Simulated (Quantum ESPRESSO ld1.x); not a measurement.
Q: This ld1.x (Quantum ESPRESSO 7.5) run is given with its output. Can the result be used, and if not, why?

```
 &input
    atom='Cs',
    iswitch=1,
    rel=1,
    lsd=1,
    dft='SLA-VWN',
    config='[Xe] 4f0.5 6s0.5',
    verbosity='high',
    prefix='ld1',
    max_out_wfc=37,
    file_charge='ld1.rho',
 /
```

```
     Program LD1 v.7.5 starts

     Message from routine scf:
     warning: at least one error in KS equations
     --------------------------- All-electron run ----------------------------

     scalar relativistic calculation

     atomic number is 55.00
     dft =SLA-VWN   lsd =1 sic =0 latt =0  beta=0.20 tr2=1.0E-14
     Exchange-correlation= SLA-VWN
                           (   1   2   0   0   0   0   0)
     mesh =2077 r(mesh) =  99.55068 a.u. xmin = -8.00 dx = 0.00800
     1 Ry =  13.60569312 eV, c = 137.03599908

     n l     nl                  e(Ry)          e(Ha)          e(eV)
     1 0     1S 1( 1.00)   -2628.611747387   -1314.305873693 -35764.0847744
     2 0     2S 1( 1.00)    -412.554604744    -206.277302372  -5613.0913486
     2 1     2P 1( 3.00)    -370.296370655    -185.148185328  -5038.1387837
     3 0     3S 1( 1.00)     -85.876942660     -42.938471330  -1168.4153282
     3 1     3P 1( 3.00)     -72.276737594     -36.138368797   -983.3751116
     4 0     4S 1( 1.00)     -16.332370630      -8.166185315   -222.2132228
     4 1     4P 1( 3.00)     -11.978610469      -5.989305234   -162.9772981
     3 2     3D 1( 5.00)     -52.258955800     -26.129477900   -711.0193155
     5 0     5S 1( 1.00)      -2.159621841      -1.079810920    -29.3831520
     5 1     5P 1( 3.00)      -1.181851241      -0.590925621    -16.0799053
     4 2     4D 1( 5.00)      -5.640815411      -2.820407706    -76.7472035
     4 3     4F 1( 0.50)       0.000000000       0.000000000      0.0000000
     6 0     6S 1( 0.50)      -0.303959945      -0.151979973     -4.1355857
     1 0     1S 2( 1.00)   -2628.611523571   -1314.305761785 -35764.0817293
     2 0     2S 2( 1.00)    -412.554466188    -206.277233094  -5613.0894635
     2 1     2P 2( 3.00)    -370.296246638    -185.148123319  -5038.1370964
     3 0     3S 2( 1.00)     -85.876755675     -42.938377837  -1168.4127841
     3 1     3P 2( 3.00)     -72.276552101     -36.138276050   -983.3725879
     4 0     4S 2( 1.00)     -16.331998075      -8.165999037   -222.2081539
     4 1     4P 2( 3.00)     -11.978188585      -5.989094293   -162.9715581
     3 2     3D 2( 5.00)     -52.258782044     -26.129391022   -711.0169515
     5 0     5S 2( 1.00)      -2.158099168      -1.079049584    -29.3624350
     5 1     5P 2( 3.00)      -1.178552946      -0.589276473    -16.0350297
     4 2     4D 2( 5.00)      -5.640258581      -2.820129290    -76.7396274
     4 3     4F 2( 0.00)       0.000000000       0.000000000      0.0000000
     6 0     6S 2( 0.00)      -0.281064488      -0.140532244     -3.8240772

     final scf error:  6.5E-15 reached in  30 iterations

     Etot =  -15561.600422 Ry,   -7780.800211 Ha, -211726.359844 eV
     Total magnetization:    1.00 Bohr mag.

     Ekin =   16392.234003 Ry,    8196.117002 Ha,  223027.705446 eV
     Encl =  -37660.502700 Ry,  -18830.251350 Ha, -512397.242597 eV
     Eh   =    6078.321906 Ry,    3039.160953 Ha,   82699.782561 eV
     Exc  =    -371.653631 Ry,    -185.826816 Ha,   -5056.605254 eV
```

A: No. The residual met the threshold, but the solution is spurious: no bound state was found for the occupied 4f up in the last potential (the eigenvalue is printed as zero or positive), so the printed total energy is not to be used.

The calculation behind this lasted 0.89 s of wall time on one thread (processor not recorded).
